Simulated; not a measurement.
Reactions of FGe2H6N (`[F][GeH2][NH][GeH3]`).

Program: an electronic-structure code. Geometries: PBE0-D4/def2-TZVP. ΔE: electronic, gas phase. CCSD(T)/CBS adds triple-zeta CCSD(T) − MP2 to the extrapolated MP2 energy (def2 sets, frozen cores). This one scheme is used for every species, atoms too. Open shells (•) are unrestricted, without spin–orbit coupling. Spin–orbit coupling would lower the free atoms: a little for F; clearly for Ge. For Br, Ge outer-core shells are correlated without core-valence functions, so the limit isn't a true one: a few kJ/mol of doubt a bond, and 10 to 20 or more in all where bonds break to atoms. Scalar relativity is left out up to krypton. Each species was taken in one conformer, which may not be the lowest.

```
                                                                              reaction  CCSD(T)/CBS(def2) (kJ/mol)
                                  `[F][GeH2][NH][GeH3]` → `[F][GeH2]`• + `[NH][GeH3]`•                         433
              `[F][GeH2][NH][GeH3]` + `[SiH3]S` → `[SiH3][S][GeH3]` + `[NH2][GeH2][F]`                         -43
         `[F][GeH2][NH][GeH3]` + `B[SiH2]Cl` → `[BH2][GeH2][F]` + `Cl[SiH2][NH][GeH3]`                         -53
                                 `[F][GeH2][NH][GeH3]` + H₂ → `[GeH3][NH][GeH3]` + H–F                          59
             `[F][GeH2][NH][GeH3]` + `CO[SiH3]` → `[F][GeH2][O][SiH3]` + `C[NH][GeH3]`                           ?
                         `[F][GeH2][NH][GeH3]` + HBr → `[F][GeH2][Br]` + `[NH2][GeH3]`                           ?
                                        `[F][GeH2][NH][GeH3]` → F• + 2 Ge• + 6 H• + N•                           ?
             `[F][GeH2][NH][GeH3]` + `NC(=O)S` → `O=C(S)[NH][GeH3]` + `[NH2][GeH2][F]`                         -18
`[F][GeH2][NH][GeH3]` + `CN[SiH2][SiH3]` → `C[NH][GeH2][F]` + `[SiH3][SiH2][NH][GeH3]`                          -3
             `[F][GeH2][NH][GeH3]` + `C1=NCO1` → `[GeH3][CH]1N=CO1` + `[NH2][GeH2][F]`                          25
```

**Question.** Fill in the missing values. (Estimate.)

**Answer.** Computed: `[F][GeH2][NH][GeH3]` + `CO[SiH3]` → `[F][GeH2][O][SiH3]` + `C[NH][GeH3]`: -35.0 kJ/mol; `[F][GeH2][NH][GeH3]` + HBr → `[F][GeH2][Br]` + `[NH2][GeH3]`: -45.3 kJ/mol; `[F][GeH2][NH][GeH3]` → F• + 2 Ge• + 6 H• + N•: +2990.4 kJ/mol.

Largest T1 diagnostic: 0.015, for `NC(=O)S`.

Wall times of runs on species here (2 to 13 atoms): PBE0-D4/def2-TZVP relaxation (25 runs), 0.15 to 87 s each on 2 to 4 threads, plus one NVIDIA H100 GPU for one of the runs; PBE0-D4/def2-TZVP vibrational analysis (24 runs), 0.15 s to 3.6 min each on 2 to 4 threads, plus one NVIDIA H100 GPU for one of the runs. They ran on various AMD EPYC and Arm Neoverse processors (where recorded). Some hosts and some GPUs were shared with other jobs. The program was a development build.
